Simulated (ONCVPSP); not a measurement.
## LDA (Perdew-Wang 92) ONCV dataset for titanium, scalar-relativistic all-electron reference.

The input file (ONCVPSP 4.0.1):

```
# ATOM AND REFERENCE CONFIGURATION
# atsym  z   nc   nv     iexc    psfile
  Ti 22.00    3    4  -001012      upf
#
#   n    l    f
    1    0    2.00
    2    0    2.00
    2    1    6.00
    3    0    2.00
    3    1    6.00
    3    2    2.00
    4    0    2.00
#
# PSEUDOPOTENTIAL AND OPTIMIZATION
# lmax
    2
#
#   l,   rc,      ep,       ncon, nbas, qcut
    0    1.85    0.00    5    8    5.70
    1    1.70    0.00    3    8    7.50
    2    2.30    0.00    4    9    5.80
#
# LOCAL POTENTIAL
# lloc, lpopt,  rc(5),   dvloc0
    4    3    1.35    0.00
#
# VANDERBILT-KLEINMAN-BYLANDER PROJECTORs
# l, nproj, debl
    0    3    0.80
    1    3    3.70
    2    1    2.40
#
# MODEL CORE CHARGE
# icmod, fcfact, rcfact
    3    2.25    1.10
#
# LOG DERIVATIVE ANALYSIS
# epsh1, epsh2, depsh
   -4.00    5.00    0.02
#
# OUTPUT GRID
# rlmax, drl
    6.00    0.01
#
# TEST CONFIGURATIONS
# ncnf
    4
# nvcnf
#   n    l    f
    4
    3    0    2.00
    3    1    6.00
    3    2    2.00
    4    0    1.00
#
    4
    3    0    2.00
    3    1    6.00
    3    2    2.00
    4    0    0.00
#
    4
    3    0    2.00
    3    1    6.00
    3    2    1.00
    4    0    0.00
#
    4
    3    0    2.00
    3    1    6.00
    3    2    2.50
    4    0    1.50
#
```

Command:

```bash
oncvpsp.x < Ti.dat > Ti.out
```

Output (shortened: citation, most of the input echo, consistency checks and plot data are left out):

```
ONCVPSP  (Optimized Norm-Conservinng Vanderbilt PSeudopotential)
scalar-relativistic version 4.0.1

#   n    l    f        energy (Ha)
    1    0    2.00    -1.7845688E+02
    2    0    2.00    -1.9677955E+01
    2    1    6.00    -1.6315622E+01
    3    0    2.00    -2.2882850E+00
    3    1    6.00    -1.4255109E+00
    3    2    2.00    -1.6405499E-01
    4    0    2.00    -1.6882006E-01

Reference configufation results
  iterations    25
  all-electron total energy (Ha)   -8.51724606D+02

Begin loop to  construct optimized pseudo wave functions
and semi-local pseudopoentials for all angular momenta

   Wellstate for l =  0  n =  5
     eigenvalue =   0.6312
     asymptotic potential =   1.1312
     half-point radius =  4.8952

Calculating optimized projector #   1

 for l=   0

    Fraction of norm inside rc  0.970549
    Optimizing pswf for qcut=   5.70 a_B^-1,  ecut=  16.25 Ha
    Residual kinetic energy error=  1.68D-04 Ha

    Energy error per electron        Cutoff
         Ha          eV             Ha
         0.01000     0.27211        5.38
         0.00100     0.02721       11.96
         0.00010     0.00272       23.34
         0.00001     0.00027       47.39

Calculating optimized projector #   2

 for l=   0

    Fraction of norm inside rc  0.069702
    Optimizing pswf for qcut=   5.70 a_B^-1,  ecut=  16.25 Ha
    Residual kinetic energy error=  1.08D-04 Ha

    Energy error per electron        Cutoff
         Ha          eV             Ha
         0.01000     0.27211        4.18
         0.00100     0.02721        8.38
         0.00010     0.00272       16.59
         0.00001     0.00027       48.47

Calculating optimized projector #   3

 for l=   0

    Fraction of norm inside rc  0.104506
    Optimizing pswf for qcut=   5.70 a_B^-1,  ecut=  16.25 Ha
    Residual kinetic energy error=  2.57D-04 Ha

    Energy error per electron        Cutoff
         Ha          eV             Ha
         0.01000     0.27211        4.93
         0.00100     0.02721       12.87
         0.00010     0.00272       18.74
         0.00001     0.00027       35.80

   Wellstate for l =  1  n =  5
     eigenvalue =   2.2745
     asymptotic potential =   2.7745
     half-point radius =  3.0329

   Wellstate for l =  1  n =  7
     eigenvalue =   5.9745
     asymptotic potential =   6.4745
     half-point radius =  3.4366

Calculating optimized projector #   1

 for l=   1

    Fraction of norm inside rc  0.907707
    Optimizing pswf for qcut=   7.50 a_B^-1,  ecut=  28.10 Ha
    Residual kinetic energy error=  7.13D-07 Ha

    Energy error per electron        Cutoff
         Ha          eV             Ha
         0.01000     0.27211       14.68
         0.00100     0.02721       18.83
         0.00010     0.00272       22.35
         0.00001     0.00027       25.11

Calculating optimized projector #   2

 for l=   1

    Fraction of norm inside rc  0.155738
    Optimizing pswf for qcut=   7.50 a_B^-1,  ecut=  28.10 Ha
    Residual kinetic energy error=  1.01D-06 Ha

    Energy error per electron        Cutoff
         Ha          eV             Ha
         0.01000     0.27211       15.07
         0.00100     0.02721       19.53
         0.00010     0.00272       23.02
         0.00001     0.00027       25.67

Calculating optimized projector #   3

 for l=   1

    Fraction of norm inside rc  0.086857
    Optimizing pswf for qcut=   7.50 a_B^-1,  ecut=  28.10 Ha
    Residual kinetic energy error=  1.32D-05 Ha

    Energy error per electron        Cutoff
         Ha          eV             Ha
         0.01000     0.27211       16.98
         0.00100     0.02721       22.21
         0.00010     0.00272       25.59
         0.00001     0.00027       29.02

Calculating optimized projector #   1

 for l=   2

    Fraction of norm inside rc  0.812316
    Optimizing pswf for qcut=   5.79 a_B^-1,  ecut=  16.79 Ha
    Residual kinetic energy error=  1.31D-04 Ha

    Energy error per electron        Cutoff
         Ha          eV             Ha
         0.01000     0.27211       12.54
         0.00100     0.02721       14.79
         0.00010     0.00272       17.89
         0.00001     0.00027       56.56

Construct Vanderbilt / Kleinmman-Bylander projectors

B matrix Hermiticity error, ll=   0
   1   2    1.3578E-04
   1   3   -2.1439E-04
   2   3    2.0234E-05

  Orthonormal projector coefficients -1.6715E+01  4.6198E+00  9.6277E-01

B matrix Hermiticity error, ll=   1
   1   2   -3.2464E-04
   1   3   -3.9159E-04
   2   3   -2.1907E-04

  Orthonormal projector coefficients  9.0752E-01 -7.8344E-01 -2.4125E-01

Model core correction analysis
  based on d2Exc/dn_idn_j

d2excae - all-electron derivatives

   -3.948618D-02   -3.649403D-02   -2.426818D-02   -2.622231D-03
   -3.649429D-02   -3.466757D-02   -2.418899D-02   -3.333252D-03
   -2.426871D-02   -2.418928D-02   -2.198756D-02   -1.000152D-02
   -2.622214D-03   -3.333050D-03   -9.998462D-03   -2.706408D-02

d2excps - pseudofunction derivatives with no core correction

   -4.862250D-02   -4.061050D-02   -2.159985D-02   -3.445185D-03
   -4.061136D-02   -3.861380D-02   -2.418539D-02   -3.582542D-03
   -2.159990D-02   -2.418537D-02   -2.570587D-02   -9.847627D-03
   -3.445448D-03   -3.582366D-03   -9.844618D-03   -2.711712D-02

rms 2nd derivative error    3.187265E-03

rmatch, rhocmatch    0.5389   15.8746

Teter function model core charge with specified parameters

d2excps - pseudofunction derivatives with core correction

   -4.399501D-02   -3.901524D-02   -2.147458D-02   -3.069024D-03
   -3.901550D-02   -3.786776D-02   -2.411113D-02   -3.457417D-03
   -2.147458D-02   -2.411110D-02   -2.569609D-02   -9.838294D-03
   -3.069059D-03   -3.457230D-03   -9.835284D-03   -2.708641D-02

rms 2nd derivative error    2.138112E-03

Pseudoatom total energy  -57.505552

Diagnostic tests using Vanderbilt-Kleinman-Bylander pseudopotentials
  1 or more projectors used as specified by nproj input data

   l    rcore       rmatch      e in        delta e   norm test  slope test

   0   1.8592118   1.9156615  -2.2882850   0.0000010   1.0001240   1.0001111
   0   1.8592118   1.9156615  -0.1688201   0.0000015   1.0000210   1.0000161
   0   1.8592118   1.9156615   0.6311799   0.0000136   1.0001333   1.0001333

   1   1.7098465   1.7617612  -1.4255109  -0.0000230   1.0001270   1.0001206
   1   1.7098465   1.7617612   2.2744891   0.0000624   1.0001878   1.0001878
   1   1.7098465   1.7617612   5.9744891  -0.0000830   1.0003765   1.0003765

   2   2.3059834   2.3759980  -0.1640550  -0.0000010   0.9999985   1.0000004

 Testing for bound ghosts
   n   l    E NL Schr. Eq   E Basis Diag.   E Cutoff

   1   0       -2.288284       -2.288284    101.55
   2   0       -0.168819       -0.125670    101.55

   2   1       -1.425534       -1.425516    135.55

   3   2       -0.164056       -0.163357     64.83

 Testing for highly-localized positive-energy ghosts
       l    <radius>/rc     E Basis Diag.   E Cutoff

       0        0.953942        7.134015    101.55  WARNING - GHOST(+)

Test configuration 0

   n   l     f        eae           eps        diff
   1   0  2.0000 -178.45687637
   2   0  2.0000  -19.67795495
   2   1  6.0000  -16.31562159
   3   0  2.0000   -2.28828505   -2.28828404    1.01D-06
   3   1  6.0000   -1.42551092   -1.42553388   -2.30D-05
   3   2  2.0000   -0.16405499   -0.16405598   -9.86D-07
   4   0  2.0000   -0.16882006   -0.16881856    1.51D-06

    Total energies and differences
      AE_ref= -8.51724606D+02  AE_tst= -8.51724606D+02  dif=  0.00D+00
      PS_ref= -5.75055525D+01  PS_tst= -5.75055525D+01  dif=  5.97D-13
      PSP excitation error= -5.97D-13

Test configuration 1

   n   l     f        eae           eps        diff
   1   0  2.0000 -178.73136222
   2   0  2.0000  -19.94720071
   2   1  6.0000  -16.58532779
   3   0  2.0000   -2.55900775   -2.56179902   -2.79D-03
   3   1  6.0000   -1.69622116   -1.69822934   -2.01D-03
   3   2  2.0000   -0.42781689   -0.42907831   -1.26D-03
   4   0  1.0000   -0.38931355   -0.38931086    2.69D-06

    Total energies and differences
      AE_ref= -8.51724606D+02  AE_tst= -8.51447921D+02  dif=  2.77D-01
      PS_ref= -5.75055525D+01  PS_tst= -5.72288648D+01  dif=  2.77D-01
      PSP excitation error= -2.33D-06

Test configuration 2

   n   l     f        eae           eps        diff
   1   0  2.0000 -179.05615175
   2   0  2.0000  -20.26433794
   2   1  6.0000  -16.90312419
   3   0  2.0000   -2.87616906   -2.88381205   -7.64D-03
   3   1  6.0000   -2.01267984   -2.01824403   -5.56D-03
   3   2  2.0000   -0.73231406   -0.73568326   -3.37D-03

    Total energies and differences
      AE_ref= -8.51724606D+02  AE_tst= -8.50941027D+02  dif=  7.84D-01
      PS_ref= -5.75055525D+01  PS_tst= -5.67218417D+01  dif=  7.84D-01
      PSP excitation error= -1.31D-04

Test configuration 3

   n   l     f        eae           eps        diff
   1   0  2.0000 -179.69203829
   2   0  2.0000  -20.93074979
   2   1  6.0000  -17.56673171
   3   0  2.0000   -3.48197900   -3.46843670    1.35D-02
   3   1  6.0000   -2.60642134   -2.59300412    1.34D-02
   3   2  1.0000   -1.28396954   -1.25899422    2.50D-02

    Total energies and differences
      AE_ref= -8.51724606D+02  AE_tst= -8.49941690D+02  dif=  1.78D+00
      PS_ref= -5.75055525D+01  PS_tst= -5.57302633D+01  dif=  1.78D+00
      PSP excitation error=  7.63D-03

Test configuration 4

   n   l     f        eae           eps        diff
   1   0  2.0000 -178.38806328
   2   0  2.0000  -19.59717443
   2   1  6.0000  -16.23599953
   3   0  2.0000   -2.21846757   -2.22082801   -2.36D-03
   3   1  6.0000   -1.35876311   -1.35997099   -1.21D-03
   3   2  2.5000   -0.11309519   -0.11494750   -1.85D-03
   4   0  1.5000   -0.15364693   -0.15288800    7.59D-04

    Total energies and differences
      AE_ref= -8.51724606D+02  AE_tst= -8.51712838D+02  dif=  1.18D-02
      PS_ref= -5.75055525D+01  PS_tst= -5.74945449D+01  dif=  1.10D-02
      PSP excitation error=  7.61D-04
```

The run took about 5 s on one core of a shared server CPU.
